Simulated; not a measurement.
Saddle point of CH8ClNSi, closed shell (SiNH₄Cl ([NH2][SiH2][Cl]) + CH₄ → CH₇NSi ([CH3][SiH2][NH2]) + HCl; bonds formed: Si1–C7, Cl2–H6; bonds broken: Si1–Cl2, H6–C7), PBE0-D4/def2-TZVP structure:

Si1  (-0.745, 0.063, 0.336)
Cl2  (0.571, -2.261, 0.124)
H3  (-1.829, -0.827, -0.098)
H4  (-1.223, 1.471, 0.196)
N5  (-0.050, 0.077, 1.864)
H6  (0.520, -0.740, -0.727)
C7  (0.483, 0.352, -1.364)
H8  (0.437, -0.718, 2.240)
H9  (0.023, 0.927, 2.398)
H10  (1.012, 1.219, -0.974)
H11  (1.175, -0.194, -2.017)
H12  (-0.373, 0.632, -1.979)
(Å)

Energies are electronic, without zero-point energy. Barriers and step energies count from the start structure reached by relaxing down the imaginary mode; all methods use the PBE0-D4 structures, on which another method's saddle can fall below an end. Basis: def2-TZVPP, with def2-QZVPP for the basis limit; cores frozen in the correlated methods. B3LYP uses VWN-RPA correlation. Extrapolation: Hartree–Fock as exp(−7.88 √X), correlation as X^−2.97.

```json
{"method": "SPW92", "barrier (eV)": "1.884", "step energy (eV)": "0.970"}
{"method": "PBE-D4", "barrier (eV)": "2.265", "step energy (eV)": "1.084"}
{"method": "BLYP-D4", "barrier (eV)": "2.479", "step energy (eV)": "1.125"}
{"method": "r2SCAN-D4", "barrier (eV)": "2.411", "step energy (eV)": "1.154"}
{"method": "B97M-V", "barrier (eV)": "?", "step energy (eV)": "1.148"}
{"method": "PBE0-D4", "barrier (eV)": "2.426", "step energy (eV)": "1.117"}
{"method": "B3LYP-D4", "barrier (eV)": "2.598", "step energy (eV)": "1.152"}
{"method": "r2SCAN0-D4", "barrier (eV)": "2.514", "step energy (eV)": "1.168"}
{"method": "BHLYP-D4", "barrier (eV)": "2.796", "step energy (eV)": "1.203"}
{"method": "CAM-B3LYP-D4", "barrier (eV)": "?", "step energy (eV)": "1.148"}
{"method": "wB97X-V", "barrier (eV)": "?", "step energy (eV)": "1.155"}
{"method": "wB97M-V", "barrier (eV)": "2.572", "step energy (eV)": "1.151"}
{"method": "B2PLYP", "barrier (eV)": "2.689", "step energy (eV)": "1.183"}
{"method": "PBE-QIDH", "barrier (eV)": "2.572", "step energy (eV)": "1.158"}
{"method": "RPA on PBE", "barrier (eV)": "2.726", "step energy (eV)": "1.121"}
{"method": "HF", "barrier (eV)": "3.355", "step energy (eV)": "1.329"}
{"method": "MP2", "barrier (eV)": "2.622", "step energy (eV)": "1.168"}
{"method": "CCSD", "barrier (eV)": "2.805", "step energy (eV)": "1.145"}
{"method": "CCSD(T)", "barrier (eV)": "2.693", "step energy (eV)": "1.130"}
```

Fill in the withheld barriers. (To be estimated.)

The calculation gives: B97M-V 2.609; wB97X-V 2.642; CAM-B3LYP-D4 2.654 eV. Each is the energy of the saddle less that of the start structure, by the same method.

For comparison, the barrier by CCSD(T) at an estimated basis limit (MP2 extrapolated from triple and quadruple zeta, plus CCSD(T) − MP2 in triple zeta) is 2.633 eV.

T1 diagnostic: at most 0.011.

Labels in which every atom is bracketed show which atoms are joined, not bond orders.

For scale, one of the runs: CCSD(T)/def2-TZVPP, 258 basis functions, launched by `dft run in.yaml --threads 4 --pin off --events-out ev --progress --plain --max-ram 9574MiB`. The run took 100 s on 4 CPU threads of an Arm Neoverse V2 (shared host), with 5.7 GiB of host memory at its peak.
